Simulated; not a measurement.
**Counterpoise correction, worked out**

The pair of Cu⁺ (SMILES [Cu+], atom 1) and CS₂ (SMILES S=C=S, atoms 2–4), both closed shells, in one local arrangement (a lower one may exist), relaxed at PBE0-D4/def2-TZVP:

```xyz
4
angstrom
Cu -0.2408 0.2147 -2.1609
S 1.0236 -0.9155 1.6023
C 0.1152 -0.1028 0.6988
S -0.8980 0.8037 -0.1402
```

Program: an electronic-structure code. Basis: def2-TZVPPD. Cores are frozen in the correlated methods. The 3s and 3p shells of Cu and Zn are frozen; filled d shells are correlated.

CCSD(T) total energies in eV:

| system | geometry | basis functions | energy |
| --- | --- | --- | --- |
| pair | pair | all | -67284.17771 |
| Cu⁺ | as in the pair | all (partner as ghosts) | -44602.00115 |
| CS₂ | as in the pair | all (partner as ghosts) | -22680.72389 |
| Cu⁺ | as in the pair | its own | -44601.95759 |
| CS₂ | as in the pair | its own | -22680.69737 |
| Cu⁺ | free (PBE0-D4 minimum) | its own | -44601.95759 |
| CS₂ | free (PBE0-D4 minimum) | its own | -22680.77659 |

Task: Work out the interaction energy with and without the counterpoise correction, the superposition error, and the binding energy from the relaxed fragments.

Result: Without correction: -67284.17771 − (-44601.95759) − (-22680.69737) = -1.52275 eV.
With correction (each fragment in the whole basis): -67284.17771 − (-44602.00115) − (-22680.72389) = -1.45267 eV = -33.50 kcal/mol.
The superposition error is the difference, 0.07008 eV, 5 % of the uncorrected value: each fragment borrows its partner's functions.
Deformation from the free shapes: 0.00000 eV for Cu⁺ and 0.07922 eV for CS₂.
Binding energy from relaxed fragments: -1.45267 + 0.00000 + 0.07922 = -1.37345 eV = -31.67 kcal/mol (electronic, without zero-point energy; negative means bound). For comparison, the corrected interaction energy by CCSD(T) at an estimated basis limit (MP2 extrapolated from triple and quadruple zeta, plus CCSD(T) − MP2 in triple zeta) is -1.661 eV; triple zeta with the correction binds less.

No T1 diagnostic of these runs exceeds 0.022.

For scale, one of the runs: CCSD(T)/def2-TZVPPD, 206 basis functions, launched by `dft run in.yaml --threads 4 --pin off --events-out ev --progress --plain --max-ram 9574MiB`. The run took 17 s on 4 CPU threads of an Arm Neoverse V2 (shared host), with 1.7 GiB of host memory at its peak.
